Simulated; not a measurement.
Reactions of C$_{2}$H$_{6}$ClGeN (`C[N](C)[Ge][Cl]`).

Gas-phase electronic energies from the program, PBE0-D4/def2-TZVP geometries. CBS: MP2 limit from def2 TZ/QZ plus the TZ coupled-cluster correction, frozen cores. This one scheme is used for every species. DFT in def2-TZVPP. def2 core potentials past Kr. For Br, Ge, Mg, Mo outer-core shells are correlated without core-valence functions, which leaves a few kJ/mol of doubt a bond. Scalar relativity is left out up to krypton. Each species was taken in one conformer, which may not be the lowest.

```tsv
reaction	CCSD(T)/CBS(def2) (kJ/mol)
`C[N](C)[Ge][Cl]` + `[CH3][Mo](=[O])(=[O])[OH]` → `C[N](C)[Ge][OH]` + `[CH3][Mo](=[O])(=[O])[Cl]`	21
`C[N](C)[Ge][Cl]` + `CC(C)[O][Ge][OH]` → `CC(C)[O][Ge][Cl]` + `C[N](C)[Ge][OH]`	?
`C[N](C)[Ge][Cl]` + `N[SiH](F)Br` → `[Cl][Ge][Br]` + `CN(C)[SiH](N)F`	?
`C[N](C)[Ge][Cl]` + `[MgH][O][SiH3]` → `[SiH3][O][Ge][Cl]` + `C[N](C)[MgH]`	101
`C[N](C)[Ge][Cl]` + CH₃OH → `C[O][Ge][Cl]` + dimethylamine	-8
`C[N](C)[Ge][Cl]` + HCl → `[Cl][Ge][Cl]` + dimethylamine	?
`C[N](C)[Ge][Cl]` + H₂ → `[Cl][GeH]` + dimethylamine	94
`C[N](C)[Ge][Cl]` + `CCO[SiH](C)F` → `C[N](C)[GeH]` + `CCO[Si](C)(F)Cl`	17
`C[N](C)[Ge][Cl]` + NH₃ → `[NH2][Ge][Cl]` + dimethylamine	17
```

Problem. Fill in the missing values. (Best estimate.)

Solution. Computed: `C[N](C)[Ge][Cl]` + `CC(C)[O][Ge][OH]` → `CC(C)[O][Ge][Cl]` + `C[N](C)[Ge][OH]`: +19.1 kJ/mol; `C[N](C)[Ge][Cl]` + `N[SiH](F)Br` → `[Cl][Ge][Br]` + `CN(C)[SiH](N)F`: -10.9 kJ/mol; `C[N](C)[Ge][Cl]` + HCl → `[Cl][Ge][Cl]` + dimethylamine: -27.8 kJ/mol.

Largest T1 diagnostic: 0.025, for `[CH3][Mo](=[O])(=[O])[OH]`.

Wall-clock times of runs on species here (2 to 15 atoms): PBE0-D4/def2-TZVPP single point (24 runs), 0.05 to 12 s each on 2 to 4 threads, plus one NVIDIA H100 GPU for 5 of the runs; PBE0-D4/def2-TZVP vibrational analysis (18 runs), 0.15 s to 8.3 min each on 2 to 4 threads. They ran on various AMD EPYC, Arm Neoverse and Intel Xeon processors (where recorded). Some hosts and some GPUs were shared with other jobs. The program was a development build.
